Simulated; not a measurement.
Bk4+, 93 electrons, occupied as [Rn] 5f7.

Calculated with a radial shooting solver on a logarithmic mesh with Libxc functionals: scalar-relativistic Kohn-Sham, BLYP, spin-polarised, spherical densities, point nucleus; open shells are filled with parallel spins first (spin-orbit coupling, left out, can overturn this in heavy ions).

Energy parts (eV):
total: -872833.68
kinetic: 1054395.06
electron-nucleus: -2231005.65
Hartree: 317932.25
exchange-correlation: -14155.35

Orbitals (lengths in bohr, moments of r in powers of bohr):
orbital  occ.  eigenvalue (eV)      <r>
1s up       1        -132428.6  0.01257
1s down     1        -132428.6  0.01257
2s up       1        -25311.88  0.05275
2s down     1        -25311.86  0.05275
2p up       3        -20587.60  0.04999
2p down     3        -20587.57  0.04999
3s up       1        -6532.417   0.1363
3s down     1        -6531.470   0.1363
3p up       3        -5238.827   0.1419
3p down     3        -5237.826   0.1419
3d up       5        -4215.058   0.1295
3d down     5        -4214.270   0.1295
4s up       1        -1748.791   0.2935
4s down     1        -1748.177   0.2936
4p up       3        -1327.606   0.3188
4p down     3        -1327.098   0.3188
4d up       5        -938.1601   0.3298
4d down     5        -937.5928   0.3298
4f up       7        -537.0094   0.3215
4f down     7        -536.1022   0.3214
5s up       1        -433.5320   0.6008
5s down     1        -430.5838   0.5992
5p up       3        -300.2244   0.6794
5p down     3        -296.4402   0.6774
5d up       5        -169.0809   0.7862
5d down     5        -164.6654   0.7842
5f up       7         -48.9829    1.105
5f down     0         -44.6959    1.130
6s up       1         -98.8329    1.289
6s down     1         -95.0362    1.302
6p up       3         -65.2712    1.569
6p down     3         -62.5362    1.597

The highest occupied level is 5f up at -48.983 eV. Spin moment in Bohr magnetons: 7. The density falls to 0.001 e/bohr^3 at r = 3.26 bohr.

Cost: the run behind this took 0.47 s on one thread (processor not recorded).
